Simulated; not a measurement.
Ionisation ladder of ruthenium, from Ru8+ to Ru19+. Each ion is in the ground configuration listed by NIST, and IE = E(next ion) - E(this ion). All-electron calculation, Dirac Kohn-Sham, PBEsol, spin-unpolarised, spherical densities, finite nucleus; open shells are shared between the two j in proportion to 2j + 1; Fermi nuclear charge, rms radius 4.4809 fm. Program: a radial shooting solver on a logarithmic mesh with Libxc functionals.

| species | configuration | IE, Delta-SCF (eV) | -e(HOMO) (eV) | HOMO | IE, NIST (eV) | kind | error (eV) |
|---|---|---|---|---|---|---|---|
| Ru8+ | [Kr] | 179.91 | 167.84 | 4p3/2 | 178.41 | semi-emp. | +1.5 |
| Ru9+ | [Ar] 3d10 4s2 4p5 | 201.65 | 189.25 | 4p3/2 | 198 | theory | +3.7 |
| Ru10+ | [Ar] 3d10 4s2 4p4 | 223.90 | 211.19 | 4p3/2 | 220 | theory | +4.0 |
| Ru11+ | [Ar] 3d10 4s2 4p3 | 246.59 | 233.60 | 4p3/2 | 245 | theory | +1.6 |
| Ru12+ | [Ar] 3d10 4s2 4p2 | 269.67 | 256.43 | 4p3/2 | 271 | theory | -1.3 |
| Ru13+ | [Ar] 3d10 4s2 4p1 | 293.03 | 279.59 | 4p3/2 | 295.9 | semi-emp. | -2.9 |
| Ru14+ | [Ar] 3d10 4s2 | 352.82 | 340.51 | 4s1/2 | 348 | theory | +4.8 |
| Ru15+ | [Ar] 3d10 4s1 | 377.55 | 365.13 | 4s1/2 | 376.3 | exp. | +1.3 |
| Ru16+ | [Ar] 3d10 | 672.28 | 642.04 | 3d5/2 | 670 | theory | +2.3 |
| Ru17+ | [Ar] 3d9 | 730.22 | 699.08 | 3d5/2 | 723 | theory | +7.2 |
| Ru18+ | [Ar] 3d8 | 789.79 | 757.76 | 3d5/2 | 784 | theory | +5.8 |
| Ru19+ | [Ar] 3d7 | 850.98 | 818.07 | 3d5/2 | 845 | theory | +6.0 |

Reference values: NIST Atomic Spectra Database (exp. = measured, semi-emp. = semi-empirical, theory = theoretical value adopted there). The ionisation energy per charge of the ion left behind rises most, in proportion, at Ru16+ ([Ar] 3d10), from 23.597 to 39.546 eV. Against the entries that are not theoretical the mean signed error is +0.1 % and the largest -1.0 %. Spin polarisation and multiplet splitting are left out, so open shells lie too high by an amount that depends on their filling. Sharing an open shell by 2j + 1 raises it above the true ground level by a part of the spin-orbit splitting, which enters the differences from NIST.

Beside tabulated values, note that spin-unpolarised runs miss the spin-polarisation part of the exchange energy of open shells.

Timing: 13 timed runs behind this took 0.08 to 3.6 s of wall time each (median 0.09 s), on one thread (processor not recorded).
